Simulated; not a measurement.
A set of 12 reactions (isomerisation), with CCSD(T)/CBS values in kJ/mol:

| reaction | ΔE |
| --- | --- |
| `BCO[SiH3]` → `OBC[SiH3]` | -173.6 |
| `OC1=CC=N1` → `NC=C=C=O` | -173.8 |
| `C=C(C)C(C)C` → `C/C=C\CCC` | 10.0 |
| `C=C=C(C)C` → `C1=CCCC1` | -102.8 |
| `NC1C[SiH2]1` → `CC[Si]N` | -140.3 |
| `NC1C[SiH2]1` → `CC1N[SiH2]1` | -44.2 |
| `CB(C)N[SiH3]` → `BN(C)[SiH2]C` | 74.6 |
| `C[C]1([AlH2])C=C1` → `C#[C][Al]([CH3])[CH3]` | -240.5 |
| `C[O][GeH2][Cl]` → `[CH3][GeH]([OH])[Cl]` | -111.2 |
| `C=C(C)C(N)=O` → `C=C(C=N)OC` | 158.1 |
| `CC=C=CN` → `C1=NCCC1` | -120.7 |
| `[NH2][GaH][SiH2]O` → `[NH2][GaH][O][SiH3]` | -71.6 |

Program: an electronic-structure code. Geometries: PBE0-D4/def2-TZVP. ΔE: electronic, gas phase. CCSD(T)/CBS is the MP2 limit (def2-TZVPP, def2-QZVPP) plus CCSD(T) − MP2 in def2-TZVPP, frozen cores. DFT in def2-TZVPP. B3LYP here is the variant with VWN-RPA as its local correlation; programs differ in this. For Ga, Ge outer-core shells are correlated without core-valence functions, which leaves a few kJ/mol of doubt a bond. Scalar relativity is left out up to krypton. Each species was taken in one conformer, which may not be the lowest.

Q: Give the mean, mean absolute and largest difference (level minus CCSD(T)/CBS, kJ/mol) for: r2SCAN-D4, B3LYP-D4, ωB97X-V, ωB97M-V, r2SCAN, PBE0, B3LYP, MP2/def2-TZVPP, CCSD(T)/def2-TZVPP, HF/def2-QZVPP, MP2/def2-QZVPP, SCS-MP2/def2-QZVPP, HF/CBS(def2), CCSD/CBS(def2). (Estimate.)

A: The calculation gave: 
| level | mean | mean absolute | largest |
| --- | --- | --- | --- |
| r2SCAN-D4 | 1.2 | 10.1 | -47.9 |
| B3LYP-D4 | 1.0 | 10.2 | -46.2 |
| ωB97X-V | 3.0 | 6.8 | 21.7 |
| ωB97M-V | 1.3 | 3.1 | -7.7 |
| r2SCAN | 1.3 | 10.3 | -48.0 |
| PBE0 | 3.6 | 9.7 | 23.2 |
| B3LYP | 1.3 | 11.6 | -48.1 |
| MP2/def2-TZVPP | -3.9 | 7.1 | -24.8 |
| CCSD(T)/def2-TZVPP | -1.1 | 1.7 | -5.2 |
| HF/def2-QZVPP | -1.1 | 11.1 | 27.8 |
| MP2/def2-QZVPP | -3.3 | 6.8 | -23.8 |
| SCS-MP2/def2-QZVPP | -2.7 | 4.9 | -17.6 |
| HF/CBS(def2) | -1.1 | 11.2 | 28.0 |
| CCSD/CBS(def2) | 0.1 | 1.9 | 5.3 |

The largest T1 diagnostic in the set is 0.025, for `OC1=CC=N1` (customary mark 0.02).

CCSD(T)/CBS is a level of theory with its own doubt, and the functionals carry their triple-zeta basis error, so these figures describe this set and don't rank the functionals.

Wall-clock times of runs on species here (8 to 18 atoms): PBE0-D4/def2-TZVPP single point (23 runs), 2.2 to 13 s each on 2 to 4 threads, plus one NVIDIA H100 GPU for 2 of the runs; wB97X-V/def2-TZVPP single point (23 runs), 4.4 to 14 s each on 2 to 4 threads, plus one NVIDIA H100 GPU for 2 of the runs; MP2/def2-QZVPP single point (23 runs), 5.5 to 43 s each on 2 to 4 threads, plus one NVIDIA H100 GPU for 2 of the runs; PBE0-D4/def2-TZVP vibrational analysis (19 runs), 90 s to 4.8 min each on 2 to 4 threads. They ran on various AMD EPYC, Arm Neoverse and Intel Xeon processors (where recorded). Some hosts and some GPUs were shared, so the times are rough. The program was a development build.
